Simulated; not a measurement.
Question: Charge is removed step by step from the 5p down level of Pa+, starting from [Kr] 4d10 4f14 5s2 5p(up 3, down 3) 5d10 5f2 6s2 6p6 7s2. Level of theory: scalar-relativistic Kohn-Sham, r2SCAN, spin-polarised, spherical densities, finite nucleus; open shells are filled with parallel spins first (spin-orbit coupling, left out, can overturn this in heavy ions); meta-GGA in the generalised Kohn-Sham scheme; Fermi nuclear charge, rms radius 5.6995 fm (a radial shooting solver on a logarithmic mesh with Libxc functionals). At the starting occupation the eigenvalue is -207.54 eV. Estimate the energy to remove one whole electron from this level, the eigenvalue at the end, and how far E(n) bends from a straight line.

Answer: Delta-SCF 215.85 eV; final eigenvalue -225.03 eV; the deviation from the straight line is -2.189 eV at 0.5 electron removed, the largest on the grid computed. Slater's transition state (half an electron removed) gives 216.07 eV. Integrating minus the eigenvalue over the occupation (Janak's theorem) gives 216.14 eV. In this scalar-relativistic scheme the density is built from large components alone, so the theorem holds only approximately. The mean slope of the eigenvalue, de/dn, is 17.5 eV per electron.

Cost: 9 timed runs behind this needed 0.41 to 0.46 s of wall time each (median 0.44 s), on one thread (processor not recorded).
